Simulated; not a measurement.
Reactions of `BC[SiH2][NH][AlH2]`.

Isolated molecules relaxed with PBE0-D4/def2-TZVP; ΔE leaves out vibrations. CCSD(T)/CBS is the MP2 limit (def2-TZVPP, def2-QZVPP) plus CCSD(T) − MP2 in def2-TZVPP, frozen cores. This one scheme is used for every species. Functionals use def2-TZVPP. B3LYP here is the variant with VWN-RPA as its local correlation; programs differ in this. Each species was taken in one conformer, which may not be the lowest. Close contacts that the SMILES don't draw, and that count in the energies: H···Al 1.86 Å in `N[SiH2]B[CH2][AlH2]`.

| reaction | PBE0-D4 (eV) | ωB97M-V (eV) | ωB97X-V (eV) | B3LYP-D4 (eV) | CCSD(T)/CBS(def2) (eV) |
| --- | --- | --- | --- | --- | --- |
| `BC[SiH2][NH][AlH2]` + H–F → `BC[SiH2]F` + `[NH2][AlH2]` | -0.75 | -0.83 | -0.85 | -0.83 | -0.77 |
| `BC[SiH2][NH][AlH2]` + H₂O → `BC[SiH2]O` + `[NH2][AlH2]` | -0.31 | -0.36 | -0.37 | -0.36 | -0.31 |
| `BC[SiH2][NH][AlH2]` + `C=C(N)Cl` → `BC(=C)Cl` + `NC[SiH2][NH][AlH2]` | 0.59 | 0.54 | 0.53 | 0.51 | 0.48 |
| `BC[SiH2][NH][AlH2]` → `N[SiH2]B[CH2][AlH2]` | 0.59 | 0.80 | 0.83 | 0.86 | 0.82 |
| `BC[SiH2][NH][AlH2]` + `CS[SiH3]` → `BC[SiH2]S[SiH3]` + `C[NH][AlH2]` | 0.12 | 0.20 | 0.20 | 0.20 | 0.22 |
| `BC[SiH2][NH][AlH2]` + `O[SiH3]` → `[AlH2][NH][SiH2]O[SiH3]` + `BC` | -1.04 | -1.11 | -1.13 | -1.17 | -1.12 |
| `BC[SiH2][NH][AlH2]` → `C[SiH2][B](N)[AlH2]` | 0.63 | 0.88 | 0.81 | 0.80 | 0.86 |
| `BC[SiH2][NH][AlH2]` + `CC(C)CF` → `BC[SiH2]CF` + `CC(C)[NH][AlH2]` | 1.17 | 1.22 | 1.21 | 1.17 | 1.25 |
| `BC[SiH2][NH][AlH2]` + H₂O → `O[SiH2][NH][AlH2]` + `BC` | -0.83 | -0.92 | -0.93 | -0.93 | -0.88 |
| `BC[SiH2][NH][AlH2]` + HCl → `BCCl` + `[AlH2][NH][SiH3]` | 0.94 | 0.93 | 0.87 | 0.88 | 0.95 |

Largest T1 diagnostic: 0.013, for `C[SiH2][B](N)[AlH2]`.

Wall-clock times of runs on species here (2 to 15 atoms): CCSD(T)/def2-QZVPP single point (5 runs), 0.75 to 77 s each on 2 threads, plus one NVIDIA H100 GPU for one of the runs; PBE0-D4/def2-TZVP vibrational analysis (19 runs), 0.8 s to 4.3 min each on 2 to 4 threads. They ran on various AMD EPYC and Arm Neoverse processors (where recorded). Some hosts and some GPUs were shared, so the times are rough. The program was a development build.
